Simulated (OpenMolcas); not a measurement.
## Pa4+: ligand-field states by method

Pa4+ with 8 ligands (fluoride) in square antiprismatic coordination (D4d) at 2.32 Å, a polar angle of 64.2° against the regular 57.3°. A charge of +0.5 e stands 2.6 Å behind each ligand. Ligand basis ANO-RCC-VDZP.

```
Program             : OpenMolcas
Basis               : ANO-RCC-VDZP [8s7p5d3f1g]
Scalar Hamiltonian  : DKH2, point nucleus
Active space        : 1 electron in 7 orbitals (5f)
State averaging     : 2S+1 = 2 odd, 7 roots
Spin-orbit coupling : state interaction with AMFI integrals over the reference wave functions
```

I. CASSCF
II. SS-CASPT2, IPEA 0.25 Eh, imaginary shift 0.1 Eh (closed shells correlated: 6s 6p and the ligand valence shells)

Spin-free states in cm-1, each column counted from its own energy of the first state listed:

| State | Degeneracy | I | II |
| --- | --- | --- | --- |
| 2S+1 = 2 | 2 | 0 | 0 |
| 2S+1 = 2 | 1 | 788 | 1130 |
| 2S+1 = 2 | 2 | 2771 | 3200 |
| 2S+1 = 2 | 2 | 3127 | 3510 |

From I to II, I's first state of the same spin (2S+1 = 2) moves from 788 to 1130 cm-1, by about +340 cm-1.

With spin-orbit coupling the lowest J multiplet is 2773 (I), 3045 (II) cm-1 wide, a factor of 1.10 from I to II.

χT at 300 K: I 0.49, II 0.48 cm3 K/mol.

Over all roots computed the reference weight is 0.66 in II; a low but even weight reflects the number of correlated electrons. Splittings of an f shell from a small cluster at a set distance can be off by tens of per cent, mostly too small (holds for II). No measured value stands beside these numbers; the geometry was imposed, not optimised, and the real ion may take another.

A state without a sure symmetry label is named by its multiplicity alone.

Run times: of two timed runs behind this (inputs of 9 atoms), the shorter took 2 min of wall time and the longer 4.2 min, on one thread of Arm Neoverse V1. Launch command: `OMP_NUM_THREADS=1 MOLCAS_MEM=2457 MOLCAS_PROJECT=a pymolcas a.inp > a.log`. The hosts were shared, so the times are rough.
